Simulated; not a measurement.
Results of a calculation; reference values are marked as such.
All-electron atom: I31+ in [Ar] 3d4 (the NIST ground configuration). Level of theory: scalar-relativistic Kohn-Sham, OLYP, spin-polarised, spherical densities, point nucleus; open shells are filled with parallel spins first (spin-orbit coupling, left out, can overturn this in heavy ions) (a radial shooting solver on a logarithmic mesh with Libxc functionals).

Unscreened Slater integrals over Kohn-Sham orbitals (hartree). They are taken over the spin-up orbitals. Empty in this configuration: 4s.

integral     value
F0(3d,3d)   3.4990
F2(3d,3d)   1.7968
F4(3d,3d)   1.1594
F0(3d,3p)   3.2565
F2(3d,3p)   1.5715
G1(3d,3p)   1.7013
G3(3d,3p)   1.1307
F0(3d,3s)   3.2128
G2(3d,3s)   1.2850
F0(3d,2p)   4.4600
F2(3d,2p)   1.3057
G1(3d,2p)   1.1979
G3(3d,2p)  0.68961
F0(3d,4s)   1.9180
G2(3d,4s)  0.17754
F0(3p,3p)   3.1133
F2(3p,3p)   1.5681
F0(3p,3s)   3.0734
G1(3p,3s)   2.0024
F0(3p,2p)   4.1360
F2(3p,2p)   1.0178
G0(3p,2p)  0.40395
G2(3p,2p)  0.44225
F0(3p,4s)   1.8826
G1(3p,4s)  0.18996
F0(3s,3s)   3.0420
F0(3s,2p)   3.9956
G1(3s,2p)  0.39759
F0(3s,4s)   1.8740
G0(3s,4s)  0.14417
F0(2p,2p)   8.9457
F2(2p,2p)   4.2436
F0(2p,4s)   2.1467
G1(2p,4s)  0.11122
F0(4s,4s)   1.5262

Derived for the open shells (J is the average intra-shell exchange parameter used in DFT+U). 3d: Racah B = F2/49 - 5 F4/441 = 0.02352 hartree, C = 35 F4/441 = 0.09201 hartree, C/B = 3.91, F4/F2 = 0.645, J = (F2 + F4)/14 = 0.2112 hartree.

The run behind this took 0.13 s (wall time) on one thread of Arm Neoverse V2. The host was shared, so the time is rough.
